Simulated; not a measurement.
The numbers below are computed, except where a source is named.
Bh, 107 electrons, occupied as [Rn] 5f14 6d5 7s2. Code: a radial shooting solver on a logarithmic mesh with Libxc functionals. Model: scalar-relativistic Kohn-Sham, PBEsol, spin-polarised, spherical densities, finite nucleus; open shells are filled with parallel spins first (spin-orbit coupling, left out, can overturn this in heavy ions); Fermi nuclear charge, rms radius 5.97 fm (estimated from 0.836 A^(1/3) + 0.57 fm); hard spherical wall at 2 bohr.

Local quantities along the radius. ELF = 1/(1 + alpha^2) is the electron localisation function; alpha = (tau - tau_W)/tau_unif compares the Pauli kinetic energy density with that of the uniform gas (summed over spins); -r V(r) is the screened charge that the Kohn-Sham potential of spin up presents (atomic units). tau is taken from the large components.

r (bohr)    ELF    alpha  -r V(r)
0.001042  1.000  0.01919    106.2
0.001184  1.000  0.02124    106.0
0.001356  0.999  0.02387    105.9
0.001542  0.999  0.02689    105.7
0.001766  0.999  0.03085    105.5
0.002008  0.999  0.03553    105.3
0.0023    0.998  0.04183    105.1
0.002635  0.998  0.05004    104.8
0.002995  0.996  0.06018    104.5
0.003431  0.994  0.07459    104.1
0.0039    0.991  0.09306    103.7
0.004468  0.986   0.1204    103.3
0.005119  0.975   0.1594    102.8
0.005818  0.957   0.2123    102.2
0.006665  0.920   0.2942    101.6
0.007575  0.858   0.4061    101.0
0.008679  0.751   0.5753    100.2
0.009943  0.608   0.8037    99.29
0.0113    0.473    1.056    98.37
0.01295   0.372    1.300    97.29
0.01472   0.335    1.409    96.17
0.01686   0.359    1.337    94.85
0.01916   0.436    1.137    93.50
0.02195   0.554   0.8965    91.93
0.02515   0.666   0.7089    90.19
0.02859   0.732   0.6052    88.41
0.03275   0.752   0.5741    86.34
0.03722   0.719   0.6251    84.22
0.04264   0.619   0.7844    81.80
0.04886   0.473    1.056    79.17
0.05553   0.368    1.310    76.53
0.06362   0.359    1.337    73.54
0.07231   0.451    1.104    70.57
0.08284   0.594   0.8263    67.24
0.09415   0.683   0.6807    63.95
0.1079    0.686   0.6768    60.29
0.1236    0.577   0.8558    56.49
0.1405    0.412    1.194    52.80
0.1609    0.331    1.423    48.81
0.1829    0.415    1.187    45.04
0.2095    0.594   0.8271    41.02
0.2401    0.698   0.6583    37.03
0.2728    0.687   0.6748    33.37
0.3126    0.552   0.9000    29.62
0.3553    0.364    1.321    26.20
0.407     0.304    1.512    22.74
0.4663    0.446    1.114    19.47
0.53      0.593   0.8282    16.49
0.6072    0.622   0.7804    13.48
0.6901    0.570   0.8690    10.87
0.7907    0.499    1.003    8.393
0.8987    0.462    1.080    6.389
1.03      0.470    1.062    4.638
1.18      0.536   0.9313    3.285
1.341     0.643   0.7451    2.372
1.536     0.729   0.6104    1.754
1.746     0.630   0.7666   0.9509

On this mesh the ELF has minima near r = 0.015, 0.064, 0.16, 0.41, 0.90 bohr, which separate the shells, and maxima near 0.033 (0.75), 0.11 (0.69), 0.24 (0.70), 0.61 (0.62), 1.5 (0.73).

Cost: the calculation behind this took 0.44 s (wall time) on one thread (processor not recorded).
